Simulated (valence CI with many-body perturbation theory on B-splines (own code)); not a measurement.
# Energy levels of Hs75+

Method: relativistic CI+MBPT: five valence electrons over a frozen Dirac-Fock core [Ar] 3d10, a basis of 11 s, 11 p, 10 d, 8 f, 5 g, 2 h functions for each j, with the one-electron correlation potential Σ1 (screened to all orders), the two-electron term Σ2, the three-electron term Σ3, Breit, model QED; selected single and double excitations, second order for the rest, scaled by the run's own slope (own B-spline code, finite nucleus).

No measured spectrum was set against this ion. As an estimate, large intervals hold to a few tenths of a per cent, small ones and those within an open d or f shell to about a per cent. Among the levels kept, up to 2200 cm⁻¹ of a level comes from second order outside the variational space, and about a tenth of that is noise between levels of different J, which matters for small intervals.

Levels 136 to 180 of 195, with energies above the lowest level, (4s^2 4p1/2^2 4p3/2) J=3/2. "Leading %" is the weight of the configuration and term that name the level; weights of strongly mixed levels are sums over their largest components and can fall short, so below about 35 % the name and the second component can differ from the true leading terms, or belong to a minority configuration. In the jj column 3d3/2^4 stands for four electrons in 3d with j = 3/2. Lifetimes count E1, E2, E3, M1 and M2 decay at the calculated energies, and are blank where another channel may lead or the interval is too uncertain; long ones can be off by a factor of two.

| No. | Configuration | Term | J | E (Ry) | Leading % | Lifetime | Leading jj |
| --- | --- | --- | --- | --- | --- | --- | --- |
| 136 | 4s²4p4d4f | ⁴D | 3/2 | 142.40 | 31 | 280 fs | 4s^2 4p1/2 4d5/2 4f5/2 (98 %) |
| 137 | 4s²4p²4d | ²F | 7/2 | 142.43 | 23 | 577 fs | 4s^2 4p1/2 4d5/2 4f5/2 (52 %) |
| 138 | 4s²4p4d4f | ⁴D | 1/2 | 142.71 | 73 | 278 fs | 4s^2 4p1/2 4d5/2 4f5/2 (99 %) |
| 139 | 4s²4p²4d | ⁴F | 9/2 | 142.73 | 49 | 1.05 ps | 4s^2 4p3/2^2 4d5/2 (74 %) |
| 140 | 4s²4p4d4f | ²I | 11/2 | 142.73 | 38 | 328 fs | 4s^2 4p1/2 4d5/2 4f5/2 (95 %) |
| 141 | 4s²4p4d4f | ²D | 5/2 | 142.93 | 27 | 306 fs | 4s^2 4p1/2 4d5/2 4f5/2 (95 %) |
| 142 | 4s²4p²4d | ²F | 7/2 | 143.23 | 27 | 562 fs | 4s^2 4p3/2^2 4d5/2 (52 %) |
| 143 | 4s²4p²4d | ²P | 1/2 | 143.26 | 28 | 550 fs | 4s^2 4p3/2^2 4d5/2 (54 %) |
| 144 | 4s²4p4d4f | ⁴D | 3/2 | 143.35 | 26 | 318 fs | 4s^2 4p1/2 4d5/2 4f5/2 (95 %) |
| 145 | 4p⁵ | ²P° | 3/2 | 143.43 | 76 | 43.2 fs | 4p1/2^2 4p3/2^3 (76 %) |
| 146 | 4s²4p4d4f | ²G | 9/2 | 143.61 | 23 | 329 fs | 4s^2 4p1/2 4d5/2 4f5/2 (69 %) |
| 147 | 4s²4p²4d | ²P | 1/2 | 144.08 | 22 | 438 fs | 4s^2 4p1/2 4d5/2 4f5/2 (55 %) |
| 148 | 4s²4p²5p | ²P° | 1/2 | 144.12 | 47 | 27.3 fs | 4s^2 4p1/2^2 5p1/2 (100 %) |
| 149 | 4s4p²4d4f | ⁴H° | 7/2 | 144.43 | 43 | 2.49 ps | 4s 4p1/2^2 4d3/2 4f5/2 (99 %) |
| 150 | 4s²4p²4d | ²D | 5/2 | 144.62 | 72 | 11.5 ps | 4s^2 4p3/2^2 4d5/2 (98 %) |
| 151 | 4s²4p4d4f | ⁴G | 11/2 | 144.87 | 58 | 527 fs | 4s^2 4p1/2 4d5/2 4f7/2 (99 %) |
| 152 | 4s²4p4d4f | ⁴D | 7/2 | 145.09 | 36 | 416 fs | 4s^2 4p1/2 4d5/2 4f7/2 (98 %) |
| 153 | 4s4p²4d4f | ⁴F° | 3/2 | 145.09 | 36 | 430 fs | 4s 4p1/2^2 4d3/2 4f5/2 (91 %) |
| 154 | 4s4p²4d4f | ⁴H° | 9/2 | 145.13 | 22 | 2.83 ps | 4s 4p1/2^2 4d3/2 4f5/2 (96 %) |
| 155 | 4s²4p4d4f | ²I | 13/2 | 145.23 | 41 | 627 fs | 4s^2 4p1/2 4d5/2 4f7/2 (100 %) |
| 156 | 4s4p²4d4f | ⁴F° | 5/2 | 145.28 | 9 | 544 fs | 4s 4p1/2^2 4d3/2 4f5/2 (80 %) |
| 157 | 4s²4p4d4f | ²G | 9/2 | 145.30 | 35 | 455 fs | 4s^2 4p1/2 4d5/2 4f7/2 (99 %) |
| 158 | 4s4p³4d | ⁶D° | 1/2 | 145.45 | 48 | 179 fs | 4s 4p1/2 4p3/2^2 4d3/2 (98 %) |
| 159 | 4s²4p²4d | ²P | 3/2 | 145.54 | 44 | 305 fs | 4s^2 4p3/2^2 4d5/2 (94 %) |
| 160 | 4s4p³4d | ⁶D° | 3/2 | 145.56 | 33 | 104 fs | 4s 4p1/2 4p3/2^2 4d3/2 (81 %) |
| 161 | 4s4p³4d | ⁴F° | 5/2 | 145.74 | 26 | 213 fs | 4s 4p1/2 4p3/2^2 4d3/2 (73 %) |
| 162 | 4s²4p²4d | ²D | 5/2 | 145.97 | 49 | 229 fs | 4s^2 4p3/2^2 4d5/2 (93 %) |
| 163 | 4s²4p4d4f | ²P | 3/2 | 146.02 | 29 | 376 fs | 4s^2 4p1/2 4d5/2 4f7/2 (97 %) |
| 164 | 4s²4p4d4f | ²F | 5/2 | 146.09 | 36 | 370 fs | 4s^2 4p1/2 4d5/2 4f7/2 (94 %) |
| 165 | 4s4p²4d4f | ⁴G° | 5/2 | 146.12 | 34 | 310 fs | 4s 4p1/2^2 4d3/2 4f5/2 (90 %) |
| 166 | 4s4p³4d | ⁴G° | 7/2 | 146.20 | 17 | 246 fs | 4s 4p1/2 4p3/2^2 4d3/2 (49 %) |
| 167 | 4s4p³4d | ⁴G° | 7/2 | 146.63 | 21 | 151 fs | 4s 4p1/2 4p3/2^2 4d3/2 (51 %) |
| 168 | 4s²4p4d4f | ⁴F | 9/2 | 146.63 | 37 | 301 fs | 4s^2 4p1/2 4d5/2 4f7/2 (94 %) |
| 169 | 4s²4p4d4f | ²G | 7/2 | 146.64 | 36 | 365 fs | 4s^2 4p1/2 4d5/2 4f7/2 (99 %) |
| 170 | 4s²4p4d4f | ²D | 5/2 | 146.65 | 33 | 332 fs | 4s^2 4p1/2 4d5/2 4f7/2 (97 %) |
| 171 | 4s²4p4d4f | ²H | 11/2 | 146.66 | 37 | 363 fs | 4s^2 4p1/2 4d5/2 4f7/2 (97 %) |
| 172 | 4s4p²4d4f | ⁴D° | 3/2 | 146.94 | 20 | 328 fs | 4s 4p1/2^2 4d3/2 4f5/2 (95 %) |
| 173 | 4s4p²4d4f | ⁴D° | 1/2 | 147.06 | 41 | 399 fs | 4s 4p1/2^2 4d3/2 4f5/2 (97 %) |
| 174 | 4s4p³4d | ²G° | 9/2 | 147.33 | 46 | 167 fs | 4s 4p1/2 4p3/2^2 4d3/2 (96 %) |
| 175 | 4s²4p4d4f | ²D | 3/2 | 147.49 | 57 | 350 fs | 4s^2 4p1/2 4d5/2 4f7/2 (98 %) |
| 176 | 4s²4p4d4f | ²P | 1/2 | 147.58 | 47 | 362 fs | 4s^2 4p1/2 4d5/2 4f7/2 (98 %) |
| 177 | 4s4p³4d | ⁴F° | 3/2 | 147.64 | 57 | 63.8 fs | 4s 4p1/2 4p3/2^2 4d3/2 (96 %) |
| 178 | 4s4p³4d | ⁴D° | 5/2 | 148.39 | 25 | 35.6 fs | 4s 4p1/2 4p3/2^2 4d3/2 (97 %) |
| 179 | 4s4p³4d | ²F° | 7/2 | 148.50 | 30 | 41.3 fs | 4s 4p1/2 4p3/2^2 4d3/2 (90 %) |
| 180 | 4s4p³4d | ⁴D° | 1/2 | 148.55 | 65 | 41.3 fs | 4s 4p1/2 4p3/2^2 4d3/2 (94 %) |

Where two levels of one J and parity lie close, their mixing, g and order are uncertain.

Time and hardware: the calculation behind this took 9.1 min of wall time on one thread of Arm Neoverse N1. The host was shared with other jobs, which can slow a run.
